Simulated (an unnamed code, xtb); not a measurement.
One start, two levels: H10Si5, drawn as [SiH3][Si@@H]1[SiH2][Si@@H]1[SiH3].

```xyz
15

Si    -0.5958     1.3795    -0.3796
Si    -2.0594    -0.1434     0.3486
Si    -0.1976     0.2658     1.5141
Si     1.3231    -1.3556     1.2989
Si     0.6049     0.6535    -2.1172
H     -0.9796     2.7902    -0.2234
H     -2.0258    -1.4074    -0.4018
H     -3.2763     0.4300     0.9417
H     -0.3534     1.0383     2.7552
H      1.2314    -2.2659     2.4497
H      2.6658    -0.7595     1.2425
H      1.0649    -2.1071     0.0624
H      0.6035    -0.8163    -2.1323
H      1.9854     1.1442    -1.9944
H      0.0088     1.1535    -3.3647
```
Charge 0, spin multiplicity 1.

With GFN2-xTB in xtb the first stationary point (minimum) lies 65.7 kJ/mol below the start; the intended bonds are there; point group Cs.

Problem. What does PBE0/def2-TZVP, restricted in the unnamed code give from the same start?

Solution. The same connectivity: the first stationary point (minimum) lies 42.0 kJ/mol below the start; the intended bonds are there; point group Cs.
Bonds (Å): Si1–Si2 2.328, Si1–Si3 2.344, Si1–Si5 2.326, Si1–H6 1.488, Si2–Si3 2.328, Si2–H7 1.484, Si2–H8 1.484, Si3–Si4 2.326, Si3–H9 1.488, Si4–H10 1.487, Si4–H11 1.488, Si4–H12 1.487, Si5–H13 1.487, Si5–H14 1.488 (the first ones only); angles (°): Si2–Si1–Si3 59.8, Si2–Si1–Si5 119.2, Si2–Si1–H6 115.6, Si3–Si1–Si5 119.5, Si3–Si1–H6 115.2, Si5–Si1–H6 115.9, Si1–Si2–Si3 60.5, Si1–Si2–H7 118.3, Si1–Si2–H8 118.8, Si3–Si2–H7 118.3, Si3–Si2–H8 118.8, H7–Si2–H8 112.9, Si1–Si3–Si2 59.8, Si1–Si3–Si4 119.5 (the first ones only). PBE0: Another start of this set ends 108.2 kJ/mol lower at this level ([SiH2]1[SiH2][SiH2][SiH2][SiH2]1; C1). Bonds are judged by distance (1.2 times the sum of covalent radii, 1.32 for bridging hydrogen, 1.5 where pieces are held stiffly; atoms across a flat four-ring of two O, N, S or halogen bridges, and doubly bridged s-block atoms, are not joined).
